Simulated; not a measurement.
`CCCCCCCO` + H–F → `CCCF` + `CCCCO`  (substitution at a C–C bond)

Gas-phase electronic energies from the program, PBE0-D4/def2-TZVP geometries. CBS: MP2 limit from def2 TZ/QZ plus the TZ coupled-cluster correction, frozen cores. This one scheme is used for every species. Functionals use def2-TZVPP. B3LYP here is the variant with VWN-RPA as its local correlation; programs differ in this. HSE06 is defined as in plane-wave codes. Each species was taken in one conformer, which may not be the lowest.

| level | ΔE (eV) |
| --- | --- |
| HSE06-D4 | 0.30 |
| ωB97X-V | 0.24 |
| PBE-QIDH | 0.35 |
| r2SCAN | 0.19 |
| B3LYP | 0.06 |
| CAM-B3LYP | 0.10 |
| MP2/def2-SVP | 0.35 |
| CCSD(T)/def2-SVP | 0.26 |

Question: What does CCSD(T)/CBS give? (An estimate is asked.)

Answer: Computed: +0.41 eV. The listed levels differ from it by -0.11, -0.17, -0.06, -0.22, -0.35, -0.31, -0.06, -0.15 eV.

Largest T1 diagnostic among the species: 0.010.

At CCSD(T), def2-SVP lies −0.15 eV from the extrapolated value and def2-TZVPP −0.04 eV. Leaving LDA and LC-ωPBE aside and taking each functional with its dispersion term where it has one, the values, not all of them listed here, spread over 0.16 eV, from BLYP-D4 to PBE-QIDH. LDA lies +0.16 eV from PBE without D4. From r2SCAN to r2SCAN0 (25 % exact exchange), in def2-TZVPP and without D4, ΔE moves by +0.05 eV.

CCSD(T)/CBS has its own doubt, a few kJ/mol and more with outer-core shells, so smaller differences from it don't rank the levels.

Wall-clock times of runs on species here (2 to 24 atoms): BLYP-D4/def2-TZVPP single point (4 runs), 0.15 to 4.6 s each on 2 to 4 threads, plus one NVIDIA H100 GPU for one of the runs; PBE0-D4/def2-TZVP vibrational analysis (3 runs), 1.2 s to 3.7 min each on 2 to 4 threads. They ran on various AMD EPYC, Arm Neoverse and Intel Xeon processors (where recorded). Some hosts and some GPUs were shared with other jobs. The program was a development build.
